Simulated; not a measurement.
Bh, configuration [Rn] 5f14 6d5 7s2.

All-electron calculation, scalar-relativistic Kohn-Sham, PBE, spin-polarised, spherical densities, finite nucleus; open shells are filled with parallel spins first (spin-orbit coupling, left out, can overturn this in heavy ions); Fermi nuclear charge, rms radius 5.97 fm (estimated from 0.836 A^(1/3) + 0.57 fm). Program: a radial shooting solver on a logarithmic mesh with Libxc functionals.

Energy parts (hartree):
| part | energy |
|---|---|
| total | -41479.9261 |
| kinetic | 52902.8148 |
| electron-nucleus | -108762.2799 |
| Hartree | 15004.8620 |
| exchange-correlation | -625.3229 |

Orbitals (lengths in bohr, moments of r in powers of bohr):
orbital  occ.  eigenvalue (hartree)       <r^4>
1s down     1             -6242.371   8.308e-08
1s up       1             -6242.371   8.308e-08
2s up       1             -1242.727  0.00001044
2s down     1             -1242.723  0.00001044
2p up       3             -963.2115  0.00001160
2p down     3             -963.2079  0.00001160
3s up       1             -328.5180   0.0003689
3s down     1             -328.5168   0.0003689
3p up       3             -253.3764   0.0005119
3p down     3             -253.3752   0.0005119
3d up       5             -203.1468   0.0004075
3d down     5             -203.1442   0.0004075
4s up       1             -91.13753    0.006968
4s down     1             -91.13445    0.006968
4p up       3             -66.76754     0.01076
4p down     3             -66.76480     0.01076
4d up       5             -47.62811     0.01311
4d down     5             -47.62480     0.01311
4f up       7             -29.17886     0.01239
4f down     7             -29.17574     0.01239
5s up       1             -22.32376      0.1056
5s down     1             -22.31611      0.1056
5p up       3             -14.33791      0.1872
5p down     3             -14.33148      0.1871
5d up       5              -7.54281      0.3381
5d down     5              -7.53665      0.3368
6s up       1              -3.58347       2.198
6s down     1              -3.54659       2.136
6p up       3              -1.62640       6.030
6p down     3              -1.55256       5.802
5f up       7              -1.32296       1.239
5f down     7              -1.30516       1.174
7s up       1              -0.29414       128.9
7s down     1              -0.21406       178.3
6d up       5              -0.19467       61.13
6d down     0              -0.09848       103.0

The highest occupied level is 6d up at -5.297 eV. Spin moment in Bohr magnetons: 5. Summed over all electrons, <r^2> = 83.96 bohr^2, which gives a Langevin (diamagnetic) susceptibility term of -66.5 x 10^-6 cm^3/mol. For comparison, the ionisation energy in NIST's Atomic Spectra Database is 7.7 eV (semi-empirical). In exact Kohn-Sham theory the highest level is minus the ionisation energy, but local and semilocal functionals leave it too shallow, through self-interaction and a potential that decays too fast; potentials with the right tail come closer. The density falls to 0.001 e/bohr^3 at r = 4.69 bohr.

Cost: the calculation behind this took 0.49 s (wall time) on one thread (processor not recorded).
